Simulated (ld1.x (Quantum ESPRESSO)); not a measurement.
# Configuration tests for radium (Ra) (PAW)

| Quantity | Value |
| --- | --- |
| Element | Ra (Z = 88) |
| Generator | ld1.x (Quantum ESPRESSO) 7.5 |
| Type | PAW |
| Functional | PBE |
| Relativity | scalar-relativistic |
| Frozen core | [Xe] 4f14 5d10 |
| Valence charge | 10 |
| Reference configuration | 6s2 6p6 6d0 7s1.75 7p0.25 |
| Partial waves | 6s (bound): rcut 2.10, rcutus 2.50 bohr; 7s (bound): rcut 2.10, rcutus 2.50 bohr; 6p (bound): rcut 2.70, rcutus 3.25 bohr; 7p (bound): rcut 2.70, rcutus 3.25 bohr; 6d (bound, empty): rcut 3.55, rcutus 4.40 bohr; 6d channel at 0.45 Ry: rcut 3.55, rcutus 4.40 bohr; 5f channel at 0.2 Ry: rcut 3.25, rcutus 4.45 bohr |
| Local potential | all-electron potential smoothed inside 2.05 bohr (lloc = -1) |
| Core correction | a·sin(br)/r model core, default radius (ld1.x builds one for every PAW set, though the input has nlcc=.false.) |
| Augmentation charge | PSQ, inside the norm-conserving radii |

Energies are relative to the spin-unpolarised reference configuration 6s2 6p6 6d0 7s1.75 7p0.25; without spin polarisation the order of configurations can differ from experiment. Not all tests gave a result: test run stopped at test 4 of 7 (negative rho).

Its overlap operator is not positive definite in a basis up to 400 Ry (lowest eigenvalue p -0.10, d -0.24), so the file is unfit for use: the generalised eigenproblem breaks down once the basis is large enough, and its test numbers describe a broken file.

```csv
valence configuration,charge,ΔE all-electron (eV),error AE − PS (meV)
6s2 6p6 6d0 7s2 7p0,0,-0.572,0.0
6s2 6p6 6d0 7s1 7p0,+1,4.873,-0.5
6s2 6p6 6d0 7s0 7p0,+2,15.021,-1.6
```

Levels in the configuration 6s2 6p6 6d0 7s1 7p0:

| level | all-electron (eV) | pseudo (eV) |
| --- | --- | --- |
| 6s | -40.646 | -40.640 |
| 6p | -22.196 | -22.193 |
| 7s | -7.707 | -7.705 |

The ghost test of this file was not conclusive.

Cost: the calculation behind this took 1.8 s of wall time on one thread (processor not recorded).
